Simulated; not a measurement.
Values are calculated unless marked as measured or tabulated.
Correlation energies from several functionals, in hartree. Species: Og [Rn] 5f14 6d10 7s2 7p6; Hs15+ [Rn] 5f7; Rg [Rn] 5f14 6d10 7s1; Ac2+ [Rn] 7s1. Level of theory: non-relativistic Kohn-Sham, PBE, spin-polarised, spherical densities, point nucleus (a radial shooting solver on a logarithmic mesh with Libxc functionals). Every spin shell is full or empty, so the densities are truly spherical. Functionals are evaluated on that one density, not self-consistently.

functional,Og,Hs15+,Rg,Ac2+
PW92,-12.886,-10.646,-12.087,-9.2125
PZ,-12.908,-10.655,-12.103,-9.2236
Chachiyo,-12.761,-10.542,-11.967,-9.1163
PBEsol,-8.7232,-6.9796,-8.1628,-6.0819
LYP,-6.5808,-5.3126,-6.1981,-4.7573
PW91,-8.3903,-6.7322,-7.8488,-5.8345
AM05,-12.236,-10.093,-11.469,-8.6955
OP (B88),-6.4979,-5.2609,-6.1180,-4.6687
revTPSS,-7.9072,-6.2909,-7.3933,-5.4777
SCAN,-7.9069,-6.3092,-7.4014,-5.4759
r2SCAN,-7.9113,-6.3168,-7.4001,-5.4966
B95,-9.8547,-8.0379,-9.1889,-6.7952
Tao-Mo,-7.7220,-6.1477,-7.2214,-5.3214

Timing: 4 timed runs behind this took 0.44 to 0.54 s of wall time each, on one thread (processor not recorded).
